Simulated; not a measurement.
Reaction (ligand exchange at a Mo–Cl bond): `[CH3][Mo](=[S])(=[S])[Cl]` + NH₃ → `[CH3][Mo]([NH2])(=[S])=[S]` + HCl

Program: an electronic-structure code. Geometries: PBE0-D4/def2-TZVP. ΔE: electronic, gas phase. CBS: MP2 limit from def2 TZ/QZ plus the TZ coupled-cluster correction, frozen cores. This one scheme is used for every species. Functionals use def2-TZVPP. B3LYP here is the variant with VWN-RPA as its local correlation; programs differ in this. Elements past krypton have def2 core potentials. For Mo outer-core shells are correlated without core-valence functions, which leaves a few kJ/mol of doubt a bond. One conformer a species, not always the lowest.

`[CH3][Mo](=[S])(=[S])[Cl]`:

Z-matrix (Å, degrees):
```
C
Mo 1 2.080
H 1 1.095 2 106.8
H 1 1.090 2 113.0 3 120.7
H 1 1.094 2 106.9 3 -118.5
S 2 2.088 1 104.2 3 -178.5
S 2 2.088 1 104.2 3 -63.6
Cl 2 2.238 1 110.7 3 59.0
```

NH₃:

```xyz
4

N    -0.168    0.148    0.171
H     0.770    0.067    0.543
H    -0.513   -0.793    0.028
H    -0.089    0.578   -0.742
```

`[CH3][Mo]([NH2])(=[S])=[S]`:

```xyz
10

C    -1.407    0.148   -0.623
Mo    0.559    0.518    0.008
N     1.148   -1.058    0.899
S     1.644    0.906   -1.748
S     0.429    2.172    1.295
H    -2.026   -0.065    0.252
H    -1.406   -0.711   -1.300
H    -1.800    1.022   -1.144
H     1.140   -1.165    1.904
H     1.718   -1.767    0.457
```

HCl:

```xyz
2

Cl    0.081   -0.270   -0.574
H    -0.081    0.270    0.574
```

```csv
level,ΔE (kJ/mol),difference from CCSD(T)/CBS
r2SCAN-D4,53.2,-0.3
B3LYP-D4,51.2,-2.3
r2SCAN0-D4,52.8,-0.7
B3LYP,51.6,-1.9
r2SCANh,53.3,-0.2
BHLYP,51.3,-2.2
RPA@PBE/def2-TZVPP,47.1,-6.4
CCSD(T)/def2-SVP,40.1,-13.4
MP2/def2-TZVPP,71.0,17.5
CCSD/def2-TZVPP,47.2,-6.3
CCSD(T)/CBS,53.5,0
```

Largest T1 diagnostic among the species: 0.025, so the coupled-cluster value is less sure than usual.

Leaving LDA and LC-ωPBE aside and taking each functional with its dispersion term where it has one, the values, not all of them listed here, spread over 14.7 kJ/mol, from CAM-B3LYP-D4 to PBE-QIDH. LDA lies −7.3 kJ/mol from PBE without D4. At CCSD(T), def2-SVP lies −13.4 kJ/mol from the extrapolated value and def2-TZVPP −4.2 kJ/mol.

CCSD(T)/CBS has its own doubt, a few kJ/mol and more with outer-core shells, so smaller differences from it don't rank the levels.

Wall-clock times of runs on species here (2 to 10 atoms): PBE0-D4/def2-TZVPP single point (4 runs), 0.2 to 4.8 s each; B3LYP-D4/def2-TZVPP single point (4 runs), 0.25 to 7.5 s each; r2SCAN0-D4/def2-TZVPP single point (4 runs), 0.55 to 8.5 s each; r2SCAN-D4/def2-TZVPP single point (4 runs), 0.6 to 8 s each; PBE0-D4/def2-TZVP relaxation (4 runs), 0.65 to 37 s each; CCSD(T)/def2-TZVPP single point (4 runs), 0.25 s to 6.8 min each. They ran on 2 to 4 threads of various AMD EPYC and Arm Neoverse processors (where recorded). Some hosts were shared, and the program was a development build.
